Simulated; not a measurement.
Values are calculated unless marked as measured or tabulated.
Excited configurations of Cm65+: one electron is placed in a higher orbital outside [Ar] 3d10 4s2. The ground configuration is [Ar] 3d10 4s2 4p1. Code: a radial shooting solver on a logarithmic mesh with Libxc functionals. Model: scalar-relativistic Kohn-Sham, PBE, spin-polarised, spherical densities, finite nucleus; open shells are filled with parallel spins first (spin-orbit coupling, left out, can overturn this in heavy ions); Fermi nuclear charge, rms radius 5.8153 fm. Excitation = E - E(ground); binding = E(ion) - E, where the ion is the core of charge +66; n* = 66/sqrt(2 binding) in atomic units. These energies are relativistic, and a one-electron ion of charge +66 with no core already has n* below n in this formula (scalar-relativistic equation, point nucleus: 5s 4.894, 5f 4.984, 6s 5.891, 6d 5.968, 7p 6.935, 7d 6.966).

outer orbital  excitation (eV)  binding (eV)     n*  <r> (bohr)
5s                      1564.4        3027.9  4.424      0.4465
5f                      2107.7        2484.5  4.884      0.4502
6s                      2574.6        2017.7  5.420      0.6695
6d                      2799.8        1792.4  5.750      0.7083
7p                      3227.1        1365.2  6.589      0.9741
7d                      3290.0        1302.2  6.746      0.9915

The Delta-SCF ionisation energy is 4592.3 eV (NIST Atomic Spectra Database: 4880 eV, theoretical). Self-interaction in the functional shifts the binding energies and quantum defects, so they are the method's values and not measured ones. Open shells are spherical and high-spin; term and fine-structure splittings are not resolved. Spin-orbit splitting is averaged out at the scalar-relativistic level.

Timing: 8 timed runs behind this needed 0.16 to 0.18 s of wall time each (median 0.18 s), on one thread (processor not recorded).
